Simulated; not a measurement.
Complexes of V with 2 d electrons: gap (eV) at several levels, gas phase, relaxed structures. HOMO and LUMO are taken over both spins. Singlets are spin-restricted. Levels of anions in sets without diffuse functions are rough. Names give formal oxidation states. A dash marks a value that wasn't run or was left out as unsound. The structures are stationary points that may keep the symmetry of their start. Remarks come from the PBE and PBE0 runs and from stability tests at other levels; not every state was tested. A HOMO above zero means that the electron is unbound at that level and held by the basis, or that self-interaction error raises the level; the energy of removing that electron tells which.

```tsv
species	state	geometry	PBE-D4/def2-SVP	PBE-D4/def2-TZVP	r2SCAN-D4/def2-TZVP	B3LYP-D4/6-31G	PBE0-D4/def2-TZVP	remarks
cis-[V(NH3)2(ox)2]- (C4H6N2O8V⁻)	triplet	PBE-D4/def2-SVP	0.50	0.51	1.09	3.35	4.06	HOMO above zero at PBE or PBE0
trans-[VF2(H2O)4]+ (VO4F2H8⁺)	triplet	PBE-D4/def2-SVP	0.21	0.22	0.94	3.43	4.23	–
fac-VBr3(THF)3 (C12H24Br3O3V)	triplet	PBE-D4/def2-SVP	0.35	0.35	0.98	3.17	3.65	–
fac-VBr3(py)3 (C15H15Br3N3V)	triplet	PBE-D4/def2-SVP	0.38	0.39	0.91	2.97	3.50	–
mer-VF3(H2O)3 (VO3F3H6)	triplet	r2SCAN-D4/def2-SVP	0.98	0.96	1.72	–	4.94	–
trans-[VBr2(acac)2]- (C10H14Br2O4V⁻)	triplet	PBE-D4/def2-SVP	0.32	0.30	0.95	3.26	3.85	HOMO above zero at PBE or PBE0
fac-V(H2O)3(CN)3 (C3H6N3O3V)	triplet	PBE-D4/def2-SVP	0.54	0.52	1.20	3.57	4.12	–
cis-[VF2(H2O)4]+ (VO4F2H8⁺)	triplet	PBE0-D4/def2-SVP	0.71	0.71	1.47	–	4.67	–
fac-V(acnac)3 (C15H24N3O3V)	triplet	PBE-D4/def2-SVP	0.51	0.51	1.01	3.18	3.75	–
V(S2CMe)3 (C6H9S6V)	triplet	PBE-D4/def2-SVP	0.50	0.47	1.04	3.22	3.67	–
```

Q: Estimate the column for PBE0-D4/def2-SVP.

A: cis-[V(NH3)2(ox)2]- (C4H6N2O8V⁻) 4.02; trans-[VF2(H2O)4]+ (VO4F2H8⁺) 4.16; fac-VBr3(THF)3 (C12H24Br3O3V) 3.61; fac-VBr3(py)3 (C15H15Br3N3V) 3.45; mer-VF3(H2O)3 (VO3F3H6) 4.92; trans-[VBr2(acac)2]- (C10H14Br2O4V⁻) 3.74; fac-V(H2O)3(CN)3 (C3H6N3O3V) 4.15; cis-[VF2(H2O)4]+ (VO4F2H8⁺) 4.65; fac-V(acnac)3 (C15H24N3O3V) 3.75; V(S2CMe)3 (C6H9S6V) 3.70.

Cost: 110 timed runs behind this (inputs of 13 to 46 atoms) needed 2 s to 11 min of wall time each (median 16 s), on 2 to 8 threads of various AMD EPYC, Arm Neoverse and Intel Xeon processors, plus one NVIDIA H100 GPU for 56 of the runs. Of these: PBE-D4/def2-SVP single point (10 runs, 13 to 46 atoms), 2 to 17 s each on 2 to 8 threads, plus one NVIDIA H100 GPU for 5 of the runs; PBE-D4/def2-SVP relaxation (8 runs, 15 to 46 atoms), 14 s to 1.9 min each on 2 to 8 threads, plus one NVIDIA H100 GPU for 5 of the runs. Each time covers all that its run computed. The hosts and some GPUs were shared, and the program was a development build.
